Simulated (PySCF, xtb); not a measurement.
BH₆P, charge +1, multiplicity 2. Atoms are numbered in the order given.

```xyz
8

B     -1.3277    -0.0855     0.0000
H     -1.7402    -0.3123     1.1152
H     -2.2149     0.8142     0.0000
H     -1.7402    -0.3123    -1.1152
P      0.5944     0.0138     0.0000
H      1.1369     0.6525     1.1222
H      1.1369     0.6525    -1.1222
H      1.1444    -1.2745     0.0000
```
Charge +1, spin multiplicity 2.

Geometry: B3LYP-D3(BJ)/def2-TZVP. A frequency run showed that this geometry is not a minimum. The spin state was assumed, not searched. The isomer is the one that the SMILES or the coordinates give; other isomers of the formula were not compared.

Computed with C-PCM-ωB97X/def2-SVP (PySCF).

The values are the electrostatic part of the solvation free energy, E(continuum) − E(gas) at the gas-phase geometry, in a cavity of scaled van der Waals radii (PySCF's table); cavitation and dispersion terms are not included.

```csv
solvent,ε,ΔG(elec) (kcal/mol)
water,78.36,-63.6
tetrahydrofuran,7.43,-55.7
ethanol,24.85,-61.9
```

For comparison, GFN2-xTB/ALPB(water) (xtb, at the GFN2-xTB geometry, all terms of that model) gives -57.8 kcal/mol.
